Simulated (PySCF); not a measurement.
# Working out the ionisation energy of Po(2+)

Po(2+) [Xe] 4f14 5d10 6s2 6p2 (3P) → Po(3+) [Xe] 4f14 5d10 6s2 6p1 (2P). All numbers are calculated (PySCF 2.14, scalar relativity through the core potential, in aug-cc-pwCVTZ-PP with ECP60MDF). Frozen: 5s2 5p6 5d10. Energies in hartree (1 hartree = 27.21139 eV):

| part | Po(2+) (lower) | Po(3+) (upper) |
| --- | --- | --- |
| UHF | -235.818072 | -234.877222 |
| CCSD correlation | -0.051263 | -0.039025 |
| (T) | -0.000904 | -0.000364 |

Question: What does Hartree-Fock give?

Answer: (-234.877222) − (-235.818072) = 0.940850 hartree = 25.602 eV.

Question: What do CCSD and CCSD(T) give?

Answer: The CCSD correlation energies differ by 0.012238 hartree = 0.333 eV and the triples by 0.000540 hartree = 0.015 eV, so CCSD gives 25.935 eV and CCSD(T) 25.950 eV.

Reference: 27.3 ± 0.7 eV (semi-empirical (NIST evaluation); NIST Atomic Spectra Database, ionization energies), between the lowest levels; spin-orbit coupling is absent from the calculation.

What remains against the reference includes basis incompleteness, the frozen core and higher excitations.
